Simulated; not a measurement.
Ne+, 9 electrons, occupied as [He] 2s2 2p5. Method: Dirac Kohn-Sham, PBE, spin-unpolarised, spherical densities, point nucleus; open shells fill j = l - 1/2 first; computed with a radial shooting solver on a logarithmic mesh with Libxc functionals.

Radial electron density D(r) = 4 pi r^2 rho(r):

r (bohr),D(r) (e/bohr)
0.005016,0.1816
0.005566,0.2210
0.006176,0.2687
0.006853,0.3262
0.007604,0.3954
0.008437,0.4784
0.009287,0.5696
0.01031,0.6868
0.01143,0.8262
0.01269,0.9915
0.01408,1.187
0.01562,1.416
0.01733,1.683
0.01923,1.994
0.02134,2.353
0.02368,2.763
0.02607,3.191
0.02892,3.709
0.03209,4.284
0.03561,4.915
0.03951,5.597
0.04384,6.320
0.04865,7.070
0.05398,7.830
0.0599,8.573
0.06646,9.270
0.07375,9.888
0.08118,10.36
0.09007,10.72
0.09995,10.90
0.1109,10.87
0.1231,10.62
0.1365,10.15
0.1515,9.498
0.1681,8.699
0.1865,7.824
0.207,6.956
0.2278,6.236
0.2528,5.621
0.2805,5.238
0.3113,5.123
0.3454,5.273
0.3832,5.645
0.4252,6.160
0.4718,6.715
0.5236,7.200
0.5809,7.514
0.6446,7.584
0.7096,7.399
0.7873,6.933
0.8736,6.230
0.9694,5.360
1.076,4.407
1.193,3.457
1.324,2.581
1.469,1.830
1.63,1.230
1.809,0.7803
1.991,0.4859
2.21,0.2731
2.452,0.1428
2.721,0.06890
3.019,0.03038
3.35,0.01212

D(r) has 2 maxima, at r = 0.104, 0.629 bohr, and minima at 0.309 bohr, inside which lie 2.21 electrons.

Time and hardware: the calculation behind this took 0.09 s of wall time on one thread of Arm Neoverse N1. The host was shared with other jobs, which can slow a run.
